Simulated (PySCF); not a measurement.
Someone meant to run CASSCF(10,8)/6-31G* (PySCF) on C$_{2}$H$_{4}$O$_{2}$, triplet, geometry from GFN2-xTB (a higher spin typed on purpose: for a closed-shell molecule this is an excited state).

Input for PySCF:
```python
from pyscf import gto, scf, mcscf
import numpy

mol = gto.M(
    atom='''
C    -1.40558956   -0.23252543    0.36488159
O    -0.14428792   -0.85389520    0.15637384
C     0.92828655   -0.02252752   -0.01088862
O     0.98491682    1.05055034   -0.70706714
H    -1.56861993    0.54297538   -0.38875152
H    -2.14607910   -1.02657899    0.28131666
H    -1.46836334    0.21659235    1.36190653
H     1.32184935    0.22408790    1.02711683
''',
    basis='6-31g*',
    spin=2,
    verbose=3,
)

mf = scf.ROHF(mol)
mf.kernel()
mc = mcscf.CASSCF(mf, 65, 10)
mc.fix_spin_(ss=2.0)
mc.kernel()
occ = numpy.linalg.eigvalsh(mc.fcisolver.make_rdm1(mc.ci, mc.ncas, mc.nelecas))[::-1]
ss = mc.fcisolver.spin_square(mc.ci, mc.ncas, mc.nelecas)[0]
print('natural occupations', occ.round(4), ' <S^2>', round(ss, 4))
```

It wrote (shortened):

```
converged SCF energy = -227.648485699039
Traceback (most recent call last):
  File "input.py", line 24, in <module>
  File "site-packages/pyscf/mcscf/mc1step.py", line 870, in kernel
  File "site-packages/pyscf/mcscf/casci.py", line 878, in check_sanity
AssertionError
```

Problem. Diagnose this run.

Solution. The active space reaches past the basis. The run stops with an error: `AssertionError`. Mend: 8 orbitals.
```diff
 mf.kernel()
-mc = mcscf.CASSCF(mf, 65, 10)
+mc = mcscf.CASSCF(mf, 8, 10)
 mc.fix_spin_(ss=2.0)
```
The mended run converges to -227.70121 Eh.
